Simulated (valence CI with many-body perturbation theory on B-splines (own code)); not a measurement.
# E1 line list for Ds VIII

Method: valence CI with perturbative core correlation (CI+MBPT): three valence electrons over a frozen Dirac-Fock core [Rn] 5f14, a basis of 7 s, 7 p, 8 d, 6 f, 4 g, 1 h functions for each j, with the one-electron correlation potential Σ1 (screened to all orders), the two-electron term Σ2, the three-electron term Σ3, Breit, model QED; selected single and double excitations, second order for the rest, scaled by the run's own slope (own B-spline code, finite nucleus).

No measured levels were compared; by estimate terms of the open shell hold to 2 to 4 % of their energy, and close levels can change places; different configurations can be misplaced against each other by 1,000 to 8,000 cm⁻¹. The list stops below the first excitations out of the core. The start configuration was taken from a lighter ion of the sequence.

Lines 351 to 400 of 445 in falling wavelength, among levels below 278080 cm⁻¹, chosen from the strongest by gf and those to the six lowest levels. Wavelengths and rates use the calculated energies, so an error of 2000 cm⁻¹ moves a line at 529.6 Å by 1.1 % and its rate by three times that or more. Electric multipoles are in the length gauge, E1 and E2 with the static RPA response of the core. Weak lines are less certain than strong ones. Lines between different terms over intervals too small for the method are left out, as are lines whose strength nearly cancels. The highest levels of a list are the least certain.

Levels are named by their leading jj configuration (3d3/2^4 stands for four electrons in 3d with j = 3/2), which in mixed levels can hold well under half, so a name can repeat and another be missing. Letters in brackets count levels of one name in rising energy.

```tsv
λ vac (Å)	Upper	Lower	A (s⁻¹)	log gf	Branch %
529.6	(6d3/2 6d5/2 7p1/2) J=7/2 [a]	(6d3/2^2 6d5/2) J=5/2 [a]	1.14e+09	-0.42	23.5
528.8	(6d3/2 6d5/2 7p1/2) J=1/2	(6d3/2^2 6d5/2) J=1/2	1.30e+09	-0.96	17.5
528.3	(6d3/2^2 7p3/2) J=5/2	(6d3/2 6d5/2^2) J=7/2 [b]	7.61e+07	-1.72	0.4
527.1	(6d3/2 6d5/2 7p1/2) J=5/2 [a]	(6d3/2^2 6d5/2) J=5/2 [a]	2.97e+09	-0.13	43.0
526.2	(6d3/2 6d5/2 7p1/2) J=9/2	(6d3/2^2 6d5/2) J=9/2	3.92e+09	0.21	65.5
524.9	(6d3/2^2 7p3/2) J=7/2	(6d3/2 6d5/2^2) J=7/2 [b]	1.83e+06	-3.22	0.0
524.5	(6d3/2 6d5/2 7p1/2) J=3/2 [a]	(6d3/2^2 6d5/2) J=3/2	4.08e+08	-1.17	6.0
523.0	(6d3/2^2 7p3/2) J=3/2	(6d3/2 6d5/2^2) J=5/2 [b]	3.90e+08	-1.19	1.9
522.9	(6d5/2^2 7p1/2) J=1/2	(6d3/2 6d5/2^2) J=3/2 [b]	4.17e+09	-0.47	44.6
521.8	(6d3/2 6d5/2 7p1/2) J=9/2	(6d3/2^2 6d5/2) J=7/2	6.02e+08	-0.61	10.1
521.6	(6d3/2 7s 7p1/2) J=3/2	(6d3/2 6d5/2^2) J=3/2 [b]	5.53e+08	-1.04	7.5
521.1	(6d5/2^2 7p1/2) J=7/2	(6d3/2 6d5/2^2) J=9/2	2.12e+09	-0.16	22.0
519.6	(6d3/2 6d5/2 7p1/2) J=5/2 [b]	(6d3/2^2 6d5/2) J=7/2	4.58e+09	0.05	47.8
519.5	(6d3/2^2 7p3/2) J=5/2	(6d3/2 6d5/2^2) J=5/2 [b]	8.76e+08	-0.67	4.3
518.4	(6d5/2^2 7p1/2) J=3/2	(6d3/2 6d5/2^2) J=1/2	2.19e+09	-0.45	23.1
518.4	(6d3/2 6d5/2 7p1/2) J=1/2	(6d3/2^2 6d5/2) J=3/2	4.49e+09	-0.44	60.5
517.3	(6d5/2^2 7p1/2) J=3/2	(6d3/2 6d5/2^2) J=3/2 [a]	2.73e+09	-0.36	28.8
516.3	(6d3/2^2 7p3/2) J=7/2	(6d3/2 6d5/2^2) J=5/2 [b]	1.11e+09	-0.45	5.2
516.0	(6d3/2^2 7p3/2) J=3/2	(6d3/2 6d5/2^2) J=5/2 [a]	6.37e+06	-2.99	0.0
515.3	(6d3/2 6d5/2 7p1/2) J=7/2 [b]	(6d3/2^2 6d5/2) J=9/2	3.59e+09	0.06	35.9
514.7	(6d5/2^2 7p1/2) J=5/2	(6d3/2 6d5/2^2) J=3/2 [a]	7.01e+08	-0.78	8.4
514.6	(6d5/2^2 7p1/2) J=9/2	(6d3/2 6d5/2^2) J=9/2	2.39e+09	-0.02	28.4
512.6	(6d3/2^2 7p3/2) J=5/2	(6d3/2 6d5/2^2) J=5/2 [a]	4.67e+07	-1.96	0.2
512.2	(6d3/2 6d5/2 7p1/2) J=5/2 [b]	(6d3/2^2 6d5/2) J=3/2	5.90e+07	-1.86	0.6
511.9	(6d5/2^2 7p1/2) J=7/2	(6d3/2 6d5/2^2) J=7/2 [a]	2.98e+09	-0.03	30.9
511.4	(6d3/2 6d5/2 7p1/2) J=3/2 [b]	(6d3/2^2 6d5/2) J=1/2	5.39e+08	-1.07	5.7
511.1	(6d3/2 6d5/2 7p1/2) J=7/2 [b]	(6d3/2^2 6d5/2) J=7/2	2.93e+09	-0.04	29.3
510.0	(6d3/2 6d5/2 7p1/2) J=3/2 [a]	(6d3/2^2 6d5/2) J=5/2 [a]	2.10e+09	-0.48	30.7
509.5	(6d3/2^2 7p3/2) J=7/2	(6d3/2 6d5/2^2) J=5/2 [a]	1.48e+06	-3.34	0.0
505.6	(6d5/2^2 7p1/2) J=9/2	(6d3/2 6d5/2^2) J=7/2 [a]	4.13e+08	-0.80	4.9
501.6	(6d3/2 6d5/2 7p1/2) J=3/2 [b]	(6d3/2^2 6d5/2) J=3/2	2.55e+09	-0.42	27.1
500.6	(6d3/2^2 7p3/2) J=3/2	(6d3/2 6d5/2^2) J=1/2	2.20e+04	-5.48	0.0
499.5	(6d3/2^2 7p3/2) J=3/2	(6d3/2 6d5/2^2) J=3/2 [a]	4.19e+08	-1.20	2.0
499.5	(6d5/2^2 7p1/2) J=7/2	(6d3/2^2 6d5/2) J=5/2 [b]	1.25e+08	-1.43	1.3
498.3	(6d3/2 6d5/2 7p1/2) J=5/2 [b]	(6d3/2^2 6d5/2) J=5/2 [a]	2.23e+09	-0.30	23.2
497.5	(6d5/2^2 7p1/2) J=5/2	(6d3/2 6d5/2^2) J=7/2 [a]	1.84e+09	-0.39	22.0
497.3	(6d3/2^2 7p1/2) J=1/2	(6d3/2^3) J=3/2	6.26e+09	-0.33	79.8
496.4	(6d3/2^2 7p3/2) J=1/2	(6d3/2 6d5/2^2) J=1/2	1.40e+06	-3.99	0.0
496.3	(6d3/2^2 7p3/2) J=5/2	(6d3/2 6d5/2^2) J=3/2 [a]	2.14e+08	-1.32	1.0
495.4	(6d3/2^2 7p3/2) J=1/2	(6d3/2 6d5/2^2) J=3/2 [a]	3.42e+08	-1.60	1.6
490.4	(6d3/2 6d5/2 7p1/2) J=7/2 [b]	(6d3/2^2 6d5/2) J=5/2 [a]	5.67e+07	-1.79	0.6
488.3	(6d3/2 6d5/2 7p1/2) J=3/2 [b]	(6d3/2^2 6d5/2) J=5/2 [a]	2.03e+09	-0.54	21.5
488.0	(6d5/2^2 7p1/2) J=3/2	(6d3/2^2 6d5/2) J=5/2 [b]	1.79e+06	-3.59	0.0
485.7	(6d5/2^2 7p1/2) J=5/2	(6d3/2^2 6d5/2) J=5/2 [b]	2.21e+06	-3.33	0.0
485.5	(6d3/2^2 7p3/2) J=7/2	(6d3/2 6d5/2^2) J=9/2	1.80e+08	-1.29	0.8
485.2	(6d3/2 7s 7p1/2) J=3/2	(6d3/2 6d5/2^2) J=5/2 [b]	1.88e+08	-1.58	2.6
480.3	(6d3/2^2 7p3/2) J=5/2	(6d3/2 6d5/2^2) J=7/2 [a]	5.31e+08	-0.96	2.6
479.2	(6d3/2 7s 7p1/2) J=3/2	(6d3/2 6d5/2^2) J=5/2 [a]	1.58e+07	-2.66	0.2
477.5	(6d3/2^2 7p3/2) J=7/2	(6d3/2 6d5/2^2) J=7/2 [a]	1.70e+07	-2.33	0.1
472.2	(6d3/2^2 7p3/2) J=3/2	(6d3/2^2 6d5/2) J=5/2 [b]	2.35e+05	-4.50	0.0
```

The calculation behind this needed 99 s on one thread of Intel Xeon at 2.3 GHz. The host was shared with other jobs, which can slow a run.
